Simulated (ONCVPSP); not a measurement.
# Configuration tests for cerium (Ce) (ONCV)

ONCVPSP 4.0.1 input, shortened (lines: element, Z, core and valence counts, functional; n l f; lmax; l rc ep ncon nbas qcut; lloc lpopt rc5 dvloc0; l nproj debl; icmod fcfact rcfact), LDA (Perdew-Wang 92), scalar-relativistic:

```
  Ce 58.00    8    4  -001012      upf
    1    0    2.00
    2    0    2.00
    2    1    6.00
    3    0    2.00
    3    1    6.00
    3    2   10.00
    4    0    2.00
    4    1    6.00
    4    2   10.00
    4    3    1.00
    5    0    2.00
    5    1    6.00
    3
    0    2.25    0.00    4    7    4.00
    1    2.15    0.00    3    7    5.70
    2    1.10    0.00    4    9   12.40
    3    1.10    0.00    3    8   18.20
    2    5    1.10    0.00
    0    2    1.10
    1    2    2.80
    2    0    2.40
    3    1    2.10
    3    3.25    1.60
```

In the s channel the program set the typed energies aside and used -2.349, 0.050 Ha.

Energies are relative to the spin-unpolarised reference configuration 4d10 4f1 5s2 5p6; without spin polarisation the order of configurations can differ from experiment. Not all tests gave a result: 1 of 4 tests not solved or not reliable.

```
   valence configuration  charge  ΔE all-electron (eV)  error AE − PS (meV)
4d10 4f1 5s2 5p6 5d1 6s2       0               -36.941                 -125
4d10 4f1 5s2 5p6 5d1 6s1      +1               -30.675                 -145
    4d10 4f1 5s2 5p6 5d1      +2               -19.334                 -173
```

Levels in the configuration 4d10 4f1 5s2 5p6 5d1:

```tsv
level	all-electron (eV)	pseudo (eV)
4d	-123.410	-123.512
4f	-18.519	-18.607
5s	-53.613	-53.685
5p	-36.099	-36.165
5d	-15.027	-14.894
```

Note: ghosts flagged at negative energy: s at -248.0 eV, p at -53.6 eV; no localised positive-energy state flagged. A true bound ghost makes a file unfit for plane-wave use.

The ONCVPSP run behind this took 5.9 s (wall time) on one thread (processor not recorded).
